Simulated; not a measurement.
The nuclear charge of neutral polonium is varied continuously with 84 electrons held in [Hg] 6p4. Method: scalar-relativistic Kohn-Sham, LDA (Slater exchange, Perdew-Wang correlation), spin-polarised, spherical densities, point nucleus; open shells are filled with parallel spins first (spin-orbit coupling, left out, can overturn this in heavy ions); computed with a radial shooting solver on a logarithmic mesh with Libxc functionals. By the Hellmann-Feynman theorem dE/dZ = E(electron-nucleus)/Z, the electronic potential at the nucleus. The scalar-relativistic energy here is not variational (the density holds large components alone), so the two differ by a part that grows with Z.

Z     E (hartree)  E(electron-nucleus)/Z (hartree)  HOMO  e(HOMO) (eV)  <r> HOMO (bohr)
83.8  -22047.6635                         -658.600    6p        -3.728            2.947
84    -22181.0212                         -661.118    6p        -5.250            2.844
84.2  -22314.8961                         -663.638    6p        -6.860            2.754
84.4  -22449.2890                         -666.161    6p        -8.552            2.675
84.6  -22584.2008                         -668.689    6p       -10.319            2.605
84.8  -22719.6323                         -671.220    6p       -12.158            2.541
85    -22855.5844                         -673.755    6p       -14.064            2.482

The central difference of E at Z = 84 is -668.081 hartree, to compare with the third column; the second derivative is -12.9 hartree.

Timing: 7 timed runs behind this needed 0.33 to 0.34 s of wall time each (median 0.33 s), on one thread (processor not recorded).
